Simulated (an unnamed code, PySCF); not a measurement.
In(H)2(OH)(MeCN) (C2H6InNO), SMILES CC#N.[OH][InH2] (of its parts, which are bonded in the computed structure), neutral, multiplicity 1.

The structure is a stationary point at B3LYP-D3(BJ)/def2-SVP. The structure was generated by enumeration; whether it is a known compound was not checked. The def2 effective core potentials stand for the cores of In; spin–orbit coupling is left out.

Vertical ionisation energy (IE) and electron affinity (EA) in eV. Rows of orbital energies are one-electron estimates. Where ΔSCF, EOM or ADC give a negative EA the extra electron is unbound and the value depends on the basis.

```csv
level,IE,EA
"−ε(HOMO), −ε(LUMO), ωB97X/def2-TZVP (PySCF)",10.16,-1.18
"−ε(HOMO), −ε(LUMO), PBE/def2-TZVP (PySCF)",6.13,1.66
"ΔSCF, PBE0/def2-SVPD (unnamed code), final states of multiplicity 2 and 2",9.82,-0.67
"ΔSCF, PBE/def2-SVPD (unnamed code), final states of multiplicity 2 and 2",9.44,-0.51
```

Task: What vertical singlet–triplet gap does ΔSCF give with PBE0/def2-SVPD (unnamed code) and with PBE/def2-SVPD (unnamed code)? (Estimate from the structure and the level; the computed values follow.)

Result: 5.67 and 5.14 eV (triplet above singlet where positive).
